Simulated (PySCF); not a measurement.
## C8H22Al2: core ionisation energies

(Me2Al-mu-Et)2, C8H22Al2.
Geometry (PBE0-D3(BJ)/def2-SVP, Å), atoms numbered from 1 in this order:
```xyz
32
C8H22Al2 angstrom
Al    -0.6977   -1.1089    0.2336
C      0.0038   -2.9449    0.1695
C     -2.5823   -0.7872    0.6744
C      0.4842    0.0090    1.6573
C     -0.2744    1.0732    2.4537
Al     1.1470    0.5947   -0.3155
C      2.8539   -0.3116   -0.6797
C      1.0284    2.5510   -0.4036
C     -0.3295   -0.1877   -1.6887
C     -1.4129    0.7866   -2.1578
H     -0.5670   -3.5653   -0.5433
H     -0.0751   -3.4450    1.1503
H      1.0618   -2.9961   -0.1354
H     -2.8847    0.2719    0.6708
H     -3.2356   -1.3178   -0.0399
H     -2.8191   -1.1937    1.6727
H      1.5765    0.1550    1.7947
H      0.3888   -0.9734    2.1651
H      0.0617    1.1149    3.5022
H     -0.1360    2.0758    2.0248
H     -1.3557    0.8761    2.4631
H      3.2238   -0.0706   -1.6917
H      2.7966   -1.4101   -0.6111
H      3.6394    0.0166    0.0231
H      0.0239    2.9625   -0.2168
H      1.3483    2.9071   -1.3981
H      1.7124    3.0133    0.3286
H      0.5735   -0.0601   -2.3231
H     -0.5977   -1.2202   -1.9948
H     -1.1440    1.8291   -1.9354
H     -2.3745    0.5913   -1.6631
H     -1.5819    0.7161   -3.2443
```

Computed with delta-SCF UKS SCAN, pcX-2 on the ionised atom, pcseg-1 elsewhere, spin-free X2C in PySCF 2.14.0. These are vertical core ionisation energies against the vacuum level, from separate self-consistent calculations with and without the core hole.

Task: What binding energy does each computed site have?

Result: 
| atom(s) | environment | level | binding energy (eV) | above the level's lowest (eV) | count |
| --- | --- | --- | --- | --- | --- |
| C2/C3/C7/C8 | carbon bonded to Al and 3 H | C 1s | 289.09 | 0.00 | 4 |
| C4/C9 | carbon bonded to 2 Al, C and 2 H | C 1s | 290.07 | +0.98 | 2 |
| C5/C10 | carbon bonded to C and 3 H | C 1s | 290.53 | +1.44 | 2 |
| Al1/Al6 | aluminium bonded to 4 C | Al 1s | 1565.48 | 0.00 | 2 |

Lowest listed C 1s: C2/C3/C7/C8, bonded to 3 H and Al. Highest, 1.44 eV above it: C5/C10, bonded to C and 3 H.

Task: Which photon energy gives electrons from C 1s of C5/C10 a kinetic energy of 50 eV, and what is their de Broglie wavelength?

Result: hν = 290.53 + 50 = 340.53 eV, recoil neglected; λ = 12.264 Å/√(E/eV) = 1.73 Å.

Topologically equivalent atoms share the value of their first member; where this conformer doesn't relate them by symmetry, their own values could differ. Geometry: PBE0-D3(BJ)/def2-SVP; no solvent, vibrations or thermal averaging.

The run took 3.2 min wall, 7.7 min CPU on 2 threads, AMD EPYC 7R43 (x86_64), no GPU, shared host with 256 logical CPUs at a one-minute load of 130, and the process peaked at 1.8 GiB of memory.
